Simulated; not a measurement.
Relaxation of Al(Me)2(OSiH3) (reference geometry (rough xTB geometry)). Method: PBE0/def2-TZVP, restricted.

Input:
```yaml
crystal:
  periodic: [false, false, false]
  atoms:
    - { symbol: Al, position_ang: [0.1071, 0.4968, 0.2841] }
    - { symbol: C, position_ang: [1.6251, 1.6532, -0.2889] }
    - { symbol: H, position_ang: [2.5975, 1.1914, -0.0882] }
    - { symbol: H, position_ang: [1.6183, 2.6149, 0.2287] }
    - { symbol: H, position_ang: [1.6019, 1.8581, -1.3635] }
    - { symbol: C, position_ang: [-1.1352, 0.788, 1.8153] }
    - { symbol: H, position_ang: [-1.7838, -0.0814, 1.962] }
    - { symbol: H, position_ang: [-1.7877, 1.6523, 1.6696] }
    - { symbol: H, position_ang: [-0.6061, 0.9642, 2.7545] }
    - { symbol: O, position_ang: [-0.1701, -0.9024, -0.6195] }
    - { symbol: Si, position_ang: [-0.4588, -2.2816, -1.4277] }
    - { symbol: H, position_ang: [-1.6743, -2.8746, -0.8628] }
    - { symbol: H, position_ang: [0.7053, -3.1478, -1.227] }
    - { symbol: H, position_ang: [-0.6391, -1.931, -2.8366] }
basis:
  gaussian: { orbitals: def2-TZVP }
hamiltonian:
  xc: pbe0
magnetization:
  spin_polarized: false
relax:
  f_tol: 0.004
  max_steps: 150
  escape_saddle: false
```

Output:

```
[...]
[...]
integrals: 0.16 GiB planned
1454 factors; their error is unknown
mean field: 1.36 GiB planned
mean field evaluation 1: about -18720.7252 eV, gradient 8.8e1 eV
mean field evaluation 2: about -18705.2413 eV, gradient 1.2e2 eV
mean field evaluation 4: about -18736.0300 eV, gradient 5.4e0 eV
mean field evaluation 8: about -18736.0944 eV, gradient 3.3e-2 eV
mean field evaluation 16: about -18736.1372 eV, gradient 3.8e-5 eV
mean field -18736.13721372 eV, -688.5403427941 hartree, gradient 3.8e-5 eV, S^2 0.000000; 0 other end points of the search recorded, 0 dependent functions left out
the calculation of the forces begins
reference -18736.13725468 eV, -688.5403442997 hartree; 28, 28 occupied and 193, 193 virtual orbitals, 1454 factors
relax step   1: F+E_penalty+E_count = -18736.13721372 eV  Δ(F+E_penalty+E_count) = +0.000e0 eV  max|allowed force component| = 9.203e-1 eV/Å  Δτ_max = 0.0000 Å  (27 SCF iters, accepted)
these checks for a lower state are left out or cut short: starts, cluster_reference, orbital_swaps, neighbouring_geometries, increment
integrals: 0.16 GiB planned
1454 factors; their error is unknown
mean field: 1.36 GiB planned
mean field -18736.22145251 eV, -688.5434385128 hartree, gradient 7.2e-6 eV, S^2 0.000000; 0 other end points of the search recorded, 0 dependent functions left out
the calculation of the forces begins
reference -18736.22149312 eV, -688.5434400051 hartree; 28, 28 occupied and 193, 193 virtual orbitals, 1454 factors
relax step   2: F+E_penalty+E_count = -18736.22145251 eV  Δ(F+E_penalty+E_count) = -8.424e-2 eV  max|allowed force component| = 3.125e-1 eV/Å  Δτ_max = 0.0778 Å  (31 SCF iters, accepted)
these checks for a lower state are left out or cut short: starts, cluster_reference, orbital_swaps, neighbouring_geometries, increment
integrals: 0.16 GiB planned
1454 factors; their error is unknown
mean field: 1.36 GiB planned
mean field -18736.22890094 eV, -688.5437122376 hartree, gradient 5.7e-6 eV, S^2 0.000000; 0 other end points of the search recorded, 0 dependent functions left out
the calculation of the forces begins
reference -18736.22894139 eV, -688.5437137241 hartree; 28, 28 occupied and 193, 193 virtual orbitals, 1454 factors
relax step   3: F+E_penalty+E_count = -18736.22890094 eV  Δ(F+E_penalty+E_count) = -7.448e-3 eV  max|allowed force component| = 1.953e-1 eV/Å  Δτ_max = 0.0327 Å  (31 SCF iters, accepted)
these checks for a lower state are left out or cut short: starts, cluster_reference, orbital_swaps, neighbouring_geometries, increment
integrals: 0.16 GiB planned
1454 factors; their error is unknown
mean field: 1.36 GiB planned
mean field evaluation 32: about -18736.1865 eV, gradient 7.3e-1 eV
mean field -18736.22982044 eV, -688.5437460284 hartree, gradient 5.6e-6 eV, S^2 0.000000; 0 other end points of the search recorded, 0 dependent functions left out
the calculation of the forces begins
reference -18736.22986086 eV, -688.5437475138 hartree; 28, 28 occupied and 193, 193 virtual orbitals, 1454 factors
relax step   4: F+E_penalty+E_count = -18736.22982044 eV  Δ(F+E_penalty+E_count) = -9.195e-4 eV  max|allowed force component| = 5.767e-2 eV/Å  Δτ_max = 0.0175 Å  (32 SCF iters, accepted)
these checks for a lower state are left out or cut short: starts, cluster_reference, orbital_swaps, neighbouring_geometries, increment
integrals: 0.16 GiB planned
1454 factors; their error is unknown
mean field: 1.36 GiB planned
mean field -18736.23009115 eV, -688.5437559769 hartree, gradient 5.7e-6 eV, S^2 0.000000; 0 other end points of the search recorded, 0 dependent functions left out
the calculation of the forces begins
reference -18736.23013158 eV, -688.5437574626 hartree; 28, 28 occupied and 193, 193 virtual orbitals, 1454 factors
relax step   5: F+E_penalty+E_count = -18736.23009115 eV  Δ(F+E_penalty+E_count) = -2.707e-4 eV  max|allowed force component| = 7.086e-3 eV/Å  Δτ_max = 0.0130 Å  (31 SCF iters, accepted)
these checks for a lower state are left out or cut short: starts, cluster_reference, orbital_swaps, neighbouring_geometries, increment
integrals: 0.16 GiB planned
1454 factors; their error is unknown
mean field: 1.36 GiB planned
mean field -18736.23014551 eV, -688.5437579747 hartree, gradient 5.6e-6 eV, S^2 0.000000; 0 other end points of the search recorded, 0 dependent functions left out
the calculation of the forces begins
reference -18736.23018595 eV, -688.5437594607 hartree; 28, 28 occupied and 193, 193 virtual orbitals, 1454 factors
relax step   6: F+E_penalty+E_count = -18736.23014551 eV  Δ(F+E_penalty+E_count) = -5.436e-5 eV  max|allowed force component| = 3.667e-3 eV/Å  Δτ_max = 0.0111 Å  (32 SCF iters, accepted)
these checks for a lower state are left out or cut short: starts, cluster_reference, orbital_swaps, neighbouring_geometries, increment
integrals: 0.16 GiB planned
1454 factors; their error is unknown
mean field: 1.37 GiB planned
mean field -18736.23016779 eV, -688.5437587934 hartree, gradient 5.7e-6 eV, S^2 0.000000; 0 other end points of the search recorded, 0 dependent functions left out
the calculation of the forces begins
reference -18736.23020824 eV, -688.5437602799 hartree; 28, 28 occupied and 193, 193 virtual orbitals, 1454 factors
relax step   7: F+E_penalty+E_count = -18736.23016779 eV  Δ(F+E_penalty+E_count) = -2.228e-5 eV  max|allowed force component| = 4.836e-3 eV/Å  Δτ_max = 0.0128 Å  (31 SCF iters, accepted)
these checks for a lower state are left out or cut short: starts, cluster_reference, orbital_swaps, neighbouring_geometries, increment
integrals: 0.16 GiB planned
1454 factors; their error is unknown
mean field: 1.36 GiB planned
mean field evaluation 64: about -18736.2302 eV, gradient 1.5e-5 eV
mean field -18736.23016813 eV, -688.5437588059 hartree, gradient 1.5e-5 eV, S^2 0.000000; 0 other end points of the search recorded, 0 dependent functions left out
the calculation of the forces begins
reference -18736.23020859 eV, -688.5437602927 hartree; 28, 28 occupied and 193, 193 virtual orbitals, 1454 factors
relax step   8: F+E_penalty+E_count = -18736.23016813 eV  Δ(F+E_penalty+E_count) = -3.414e-7 eV  max|allowed force component| = 6.931e-3 eV/Å  Δτ_max = 0.0032 Å  (23 SCF iters, accepted)
these checks for a lower state are left out or cut short: starts, cluster_reference, orbital_swaps, neighbouring_geometries, increment
integrals: 0.16 GiB planned
1454 factors; their error is unknown
mean field: 1.37 GiB planned
mean field -18736.23017281 eV, -688.5437589779 hartree, gradient 1.7e-5 eV, S^2 0.000000; 0 other end points of the search recorded, 0 dependent functions left out
the calculation of the forces begins
reference -18736.23021327 eV, -688.5437604646 hartree; 28, 28 occupied and 193, 193 virtual orbitals, 1454 factors
relax step   9: F+E_penalty+E_count = -18736.23017281 eV  Δ(F+E_penalty+E_count) = -4.679e-6 eV  max|allowed force component| = 3.631e-3 eV/Å  Δτ_max = 0.0020 Å  (22 SCF iters, accepted)
integrals: 0.16 GiB planned
1454 factors; their error is unknown
mean field: 1.37 GiB planned
mean field -18736.23017281 eV, -688.5437589779 hartree, gradient 1.7e-5 eV, S^2 0.000000; 1 other end points of the search recorded, 0 dependent functions left out
the calculation of the forces begins
reference -18736.23021327 eV, -688.5437604646 hartree; 28, 28 occupied and 193, 193 virtual orbitals, 1454 factors
Total energy: -18736.23021327 eV, -688.5437604646 hartree
Atom 0 at     0.103122     0.485100     0.299862 Å, force    -0.003121     0.000363    -0.003631 eV/Å
Atom 1 at     1.564678     1.656594    -0.232954 Å, force     0.000602    -0.000622     0.000741 eV/Å
Atom 2 at     2.531830     1.175868    -0.050197 Å, force    -0.000027     0.001687    -0.000625 eV/Å
Atom 3 at     1.562171     2.605977     0.308521 Å, force     0.001390    -0.000893    -0.000599 eV/Å
Atom 4 at     1.526903     1.877187    -1.304145 Å, force    -0.000523    -0.000727     0.002108 eV/Å
Atom 5 at    -1.091403     0.827367     1.799764 Å, force     0.000506     0.000939     0.000735 eV/Å
Atom 6 at    -1.767512    -0.007209     1.997985 Å, force    -0.000864    -0.000418     0.000615 eV/Å
Atom 7 at    -1.705463     1.715242     1.612679 Å, force     0.000412    -0.000994    -0.001419 eV/Å
Atom 8 at    -0.528153     1.032770     2.715918 Å, force     0.000357    -0.000681     0.001434 eV/Å
Atom 9 at    -0.130793    -0.922569    -0.613048 Å, force     0.001763     0.003255    -0.000180 eV/Å
Atom 10 at    -0.441797    -2.282095    -1.433683 Å, force    -0.001357     0.001181    -0.001407 eV/Å
Atom 11 at    -1.671329    -2.945684    -0.917667 Å, force     0.001759    -0.002178     0.001788 eV/Å
Atom 12 at     0.694149    -3.235652    -1.305400 Å, force    -0.001976    -0.001305     0.000707 eV/Å
Atom 13 at    -0.646304    -1.982796    -2.877635 Å, force     0.001079     0.000392    -0.000267 eV/Å
Dipole moment:     0.036666     0.220227     0.144365 e Å
```

Vibrations at the relaxed geometry, end of the output:

```
Atom 6 at    -1.767512    -0.007209     1.997985 Å, force    -0.000866    -0.000421     0.000617 eV/Å
Atom 7 at    -1.705463     1.715242     1.612679 Å, force     0.000415    -0.000991    -0.001419 eV/Å
Atom 8 at    -0.528153     1.032770     2.715918 Å, force     0.000356    -0.000681     0.001437 eV/Å
Atom 9 at    -0.130793    -0.922569    -0.613048 Å, force     0.001774     0.003265    -0.000179 eV/Å
Atom 10 at    -0.441797    -2.282096    -1.433683 Å, force    -0.001366     0.001171    -0.001400 eV/Å
Atom 11 at    -1.671329    -2.945684    -0.917667 Å, force     0.001762    -0.002171     0.001789 eV/Å
Atom 12 at     0.694149    -3.235652    -1.305400 Å, force    -0.001976    -0.001302     0.000705 eV/Å
Atom 13 at    -0.646304    -1.982795    -2.877635 Å, force     0.001081     0.000394    -0.000269 eV/Å
Dipole moment:     0.036665     0.220227     0.144366 e Å
Vibrations: 12.69 15.12 20.63 38.63 71.92 155.42 208.53 213.80 465.12 571.30 616.17 625.40 690.57 719.48 734.47 738.01 752.75 955.50 959.02 993.39 1136.81 1220.46 1221.24 1440.48 1440.86 1442.52 1444.12 2203.95 2207.75 2213.99 3035.56 3037.51 3105.82 3110.72 3129.06 3134.37 cm⁻¹, zero-point energy 2.732806 eV
```

Outcome: the intended bonds are there, in a shape that is trigonal planar; very flat minimum (lowest mode 12.69 cm⁻¹ as printed; its symmetry is not resolved). Bonds are judged by distance (1.2 times the sum of covalent radii, 1.32 for bridging hydrogen, 1.5 where pieces are held stiffly; atoms across a flat four-ring of two O, N, S or halogen bridges, and doubly bridged s-block atoms, are not joined).
